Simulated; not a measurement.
Reaction (formal exchange of groups at the In–C bond): `[Br][InH][CH]1C=N1` + `CO[SiH3]` → `[SiH3][O][InH][Br]` + `CC1C=N1`

Calculated with an electronic-structure code (gas phase, PBE0-D4/def2-TZVP geometries, no zero-point term in ΔE). CCSD(T)/CBS adds triple-zeta CCSD(T) − MP2 to the extrapolated MP2 energy (def2 sets, frozen cores). DFT in def2-TZVPP. Elements past krypton have def2 core potentials. For Br, In outer-core shells are correlated without core-valence functions, which leaves a few kJ/mol of doubt a bond. Scalar relativity is left out up to krypton. Each species was taken in one conformer, which may not be the lowest.

| level | ΔE (kcal/mol) |
| --- | --- |
| r2SCANh-D4 | -32.8 |
| r2SCAN0-D4 | -33.1 |
| BLYP | -30.6 |
| PBE0 | -31.7 |
| CCSD(T)/def2-SVP | -34.2 |
| SCS-MP2/def2-TZVPP | -33.0 |
| HF/CBS(def2) | -35.3 |
| MP2/CBS(def2) | -34.3 |

(1) What does CCSD(T)/CBS give? (Best estimate.)

Largest T1 diagnostic among the species: 0.013.

Results:

(1) Computed: -33.8 kcal/mol. The listed levels differ from it by 1.0, 0.7, 3.2, 2.1, -0.4, 0.8, -1.5, -0.5 kcal/mol.

Leaving LDA and LC-ωPBE aside and taking each functional with its dispersion term where it has one, the values, not all of them listed here, spread over 4.3 kcal/mol, from B97M-V to revPBE-D4. In def2-TZVPP, CCSD(T) changes the Hartree–Fock value by +2.3 kcal/mol (the triples alone add +0.3 kcal/mol) and MP2 changes it by +1.8 kcal/mol.

CCSD(T)/CBS has its own doubt, a few kJ/mol and more with outer-core shells, so smaller differences from it don't rank the levels.

Wall times of runs on species here (8 to 9 atoms): revPBE-D4/def2-TZVPP single point (4 runs), 1.4 to 2.4 s each; PBE0-D4/def2-TZVPP single point (4 runs), 2.5 to 4 s each; B97M-V/def2-TZVPP single point (4 runs), 5.5 to 10 s each; PBE0-D4/def2-TZVP vibrational analysis (4 runs), 80 s to 2.6 min each. They ran on 2 to 4 threads of Arm Neoverse V1 or Intel Xeon Platinum 8488C (where recorded). Some hosts were shared, so the times are rough. The program was a development build.
